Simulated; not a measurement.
Gas-phase electronic energies from the program, PBE0-D4/def2-TZVP geometries. CCSD(T)/CBS adds triple-zeta CCSD(T) − MP2 to the extrapolated MP2 energy (def2 sets, frozen cores). This one scheme is used for every species. Functionals use def2-TZVPP. For Ge outer-core shells are correlated without core-valence functions, which leaves a few kJ/mol of doubt a bond. Scalar relativity is left out up to krypton. Each species was taken in one conformer, which may not be the lowest.

Reaction (formal exchange of groups at a B–H bond): `BC=O` + `FC[CH](Cl)[GeH3]` → `O=C[BH][GeH3]` + `FCCCl`

`BC=O`:

Z-matrix (Å, degrees):
```
B
C 1 1.538
H 1 1.192 2 118.5
H 1 1.192 2 118.5 3 171.4
O 2 1.221 1 96.8 3 -85.7
H 2 1.104 1 141.2 3 94.3
```

`FC[CH](Cl)[GeH3]`:

Cartesian coordinates in Å:
```
F 1.532 0.442 2.060
C 0.816 0.701 0.909
C 0.166 -0.543 0.380
Cl 1.392 -1.730 -0.153
Ge -1.039 -0.172 -1.145
H 1.503 1.131 0.175
H 0.043 1.437 1.159
H -0.403 -1.027 1.177
H -2.144 0.800 -0.690
H -0.215 0.462 -2.273
H -1.652 -1.500 -1.598
```

`O=C[BH][GeH3]`:

Z-matrix (Å, degrees):
```
Ge
B 1 2.059
H 1 1.543 2 107.8
H 1 1.538 2 112.8 3 119.1
H 1 1.537 2 111.7 3 -117.9
C 2 1.535 1 120.9 3 -115.3
H 2 1.194 1 121.4 3 72.8
O 6 1.222 2 99.6 1 -85.8
H 6 1.104 2 138.5 1 94.2
```

`FCCCl`:

```xyz
8

F     1.801    0.076    0.241
C     0.596    0.292   -0.399
C    -0.505   -0.306    0.442
Cl   -2.063   -0.035   -0.365
H     0.636   -0.181   -1.383
H     0.454    1.369   -0.520
H    -0.549    0.165    1.423
H    -0.370   -1.380    0.561
```

CCSD(T)/CBS gives -0.21 eV.

Task: Another level gave -0.14 eV. Which?
A. r2SCAN-D4/def2-TZVPP
B. PBE/def2-TZVPP
C. ωB97X-V/def2-TZVPP
D. MP2/def2-TZVPP

Result: D. MP2/def2-TZVPP -0.14, ωB97X-V -0.22, r2SCAN-D4 -0.28, PBE -0.34 eV.

Largest T1 diagnostic among the species: 0.021, so the coupled-cluster value is less sure than usual.

In def2-TZVPP, CCSD(T) changes the Hartree–Fock value by +0.07 eV (the triples alone add +0.01 eV) and MP2 changes it by +0.14 eV. The D4 term adds +0.06 eV with B3LYP and +0.03 eV with PBE0; it sums over pairs of atoms, weighted by their polarisabilities, and B3LYP, whose exchange is more repulsive, gets the larger term.

B3LYP here is the variant with VWN-RPA as its local correlation; programs differ in this.

CCSD(T)/CBS has its own doubt, a few kJ/mol and more with outer-core shells, so smaller differences from it don't rank the levels.

Wall times of runs on species here (6 to 11 atoms): PBE0-D4/def2-TZVPP single point (4 runs), 1.1 to 6.5 s each on 2 threads; r2SCAN-D4/def2-TZVPP single point (4 runs), 2 to 9 s each on 2 threads; CCSD(T)/def2-TZVPP single point (4 runs), 2.2 s to 3 min each on 2 threads, plus one NVIDIA H100 GPU for 2 of the runs; wB97X-V/def2-TZVPP single point (4 runs), 3.5 to 14 s each on 2 threads; PBE0-D4/def2-TZVP relaxation (4 runs), 15 s to 1.8 min each on 2 threads, plus one NVIDIA H100 GPU for one of the runs; PBE0-D4/def2-TZVP vibrational analysis (2 runs), 29 s to 3 min each on 2 threads. They ran on AMD EPYC 7R13 or Arm Neoverse V1. The hosts and some GPUs were shared, so the times are rough. The program was a development build.
